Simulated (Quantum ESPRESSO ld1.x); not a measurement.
ld1.x (Quantum ESPRESSO 7.5) input

```
 &input
    atom='Tl',
    iswitch=1,
    rel=1,
    dft='PBE',
    config='[Xe] 4f14 5d9.5 6s1.5',
    verbosity='high',
    prefix='ld1',
    max_out_wfc=37,
    file_charge='ld1.rho',
 /
```

Output:

```
     Program LD1 v.7.5 starts

     --------------------------- All-electron run ----------------------------

     scalar relativistic calculation

     atomic number is 81.00
     dft =PBE   lsd =0 sic =0 latt =0  beta=0.20 tr2=1.0E-14
     Exchange-correlation= PBE
                           (   1   4   3   4   0   0   0)
     mesh =2125 r(mesh) =  99.24096 a.u. xmin = -8.00 dx = 0.00800
     1 Ry =  13.60569312 eV, c = 137.03599908

     n l     nl                  e(Ry)          e(Ha)          e(eV)
     1 0     1S 1( 2.00)   -6295.815467576   -3147.907733788 -85658.9332108
     2 0     2S 1( 2.00)   -1122.156196243    -561.078098122 -15267.7128422
     2 1     2P 1( 6.00)    -965.155149268    -482.577574634 -13131.6047770
     3 0     3S 1( 2.00)    -268.973450889    -134.486725445  -3659.5702310
     3 1     3P 1( 6.00)    -223.797522442    -111.898761221  -3044.9204120
     4 0     4S 1( 2.00)     -61.179154313     -30.589577157   -832.3847991
     4 1     4P 1( 6.00)     -46.374491254     -23.187245627   -630.9570967
     3 2     3D 1(10.00)    -177.054020546     -88.527010273  -2408.9426697
     5 0     5S 1( 2.00)     -11.091570738      -5.545785369   -150.9085077
     5 1     5P 1( 6.00)      -7.047572541      -3.523786271    -95.8871093
     4 2     4D 1(10.00)     -29.037873665     -14.518936832   -395.0803980
     4 3     4F 1(14.00)      -9.854160061      -4.927080030   -134.0726778
     5 2     5D 1( 9.50)      -2.547069765      -1.273534883    -34.6546496
     6 0     6S 1( 1.50)      -1.917448771      -0.958724386    -26.0882196

     final scf error:  4.0E-15 reached in  25 iterations

     Etot =  -40489.689319 Ry,  -20244.844660 Ha, -550890.287525 eV

     Ekin =   45622.153703 Ry,   22811.076851 Ha,  620721.022888 eV
     Encl = -100880.823584 Ry,  -50440.411792 Ha,-1372553.527684 eV
     Eh   =   15524.413559 Ry,    7762.206779 Ha,  211220.406794 eV
     Exc  =    -755.432996 Ry,    -377.716498 Ha,  -10278.189524 eV

     normalization and overlap integrals

     s(1S/1S) =  1.000000  <r> =   0.0163  <r2> =    0.0004  r(max) =   0.0100
     s(1S/2S) = -0.039672
     s(1S/3S) = -0.017403
     s(1S/4S) = -0.008634
     s(1S/5S) = -0.003927
     s(1S/6S) = -0.001427
     s(2S/2S) =  1.000000  <r> =   0.0687  <r2> =    0.0056  r(max) =   0.0583
     s(2S/3S) = -0.011234
     s(2S/4S) = -0.005309
     s(2S/5S) = -0.002390
     s(2S/6S) = -0.000867
     s(2P/2P) =  1.000000  <r> =   0.0623  <r2> =    0.0048  r(max) =   0.0485
     s(2P/3P) = -0.008738
     s(2P/4P) = -0.003916
     s(2P/5P) = -0.001630
     s(3S/3S) =  1.000000  <r> =   0.1775  <r2> =    0.0361  r(max) =   0.1636
     s(3S/4S) = -0.003885
     s(3S/5S) = -0.001688
     s(3S/6S) = -0.000608
     s(3P/3P) =  1.000000  <r> =   0.1793  <r2> =    0.0373  r(max) =   0.1636
     s(3P/4P) = -0.003250
     s(3P/5P) = -0.001307
     s(4S/4S) =  1.000000  <r> =   0.3916  <r2> =    0.1730  r(max) =   0.3699
     s(4S/5S) = -0.001194
     s(4S/6S) = -0.000423
     s(4P/4P) =  1.000000  <r> =   0.4176  <r2> =    0.1981  r(max) =   0.3881
     s(4P/5P) = -0.000940
     s(3D/3D) =  1.000000  <r> =   0.1624  <r2> =    0.0309  r(max) =   0.1339
     s(3D/4D) = -0.002376
     s(3D/5D) = -0.000741
     s(5S/5S) =  1.000000  <r> =   0.8762  <r2> =    0.8603  r(max) =   0.8102
     s(5S/6S) = -0.000250
     s(5P/5P) =  1.000000  <r> =   1.0048  <r2> =    1.1393  r(max) =   0.9062
     s(4D/4D) =  1.000000  <r> =   0.4398  <r2> =    0.2232  r(max) =   0.3944
     s(4D/5D) = -0.000586
     s(4F/4F) =  1.000000  <r> =   0.4675  <r2> =    0.2627  r(max) =   0.3583
     s(5D/5D) =  1.000000  <r> =   1.3476  <r2> =    2.1102  r(max) =   1.1069
     s(6S/6S) =  1.000000  <r> =   2.2477  <r2> =    5.6722  r(max) =   1.9849

     ------------------------ End of All-electron run ------------------------
```

Run on one thread of a shared host, so times are rough (Intel(R) Xeon(R) Processor @ 2.60GHz): 0.71 s of CPU time, 0.78 s wall, 25 iterations on 2125 mesh points.
